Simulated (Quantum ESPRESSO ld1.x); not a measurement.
Ra+, 87 electrons, occupied as [Rn] 7s1. Method: non-relativistic Kohn-Sham, LDA (Slater exchange, Perdew-Zunger correlation), spin-unpolarised, spherical densities, point nucleus; relativity is left out, which matters for an element this heavy; computed with ld1.x of Quantum ESPRESSO 7.5.

X-ray form factor f0, the Fourier transform of the density (f0(0) = 87):

sin(theta)/lambda (1/angstrom)  f0 (electrons)
0.05                                    85.514
0.1                                     81.972
0.15                                    77.690
0.2                                     73.287
0.25                                    69.064
0.3                                     65.175
0.4                                     58.384
0.5                                     52.501
0.6                                     47.302
0.8                                     38.945
1                                       32.731
1.25                                    26.574
1.5                                     21.690
2                                       15.708

The calculation behind this took 0.65 s on one thread (processor not recorded).
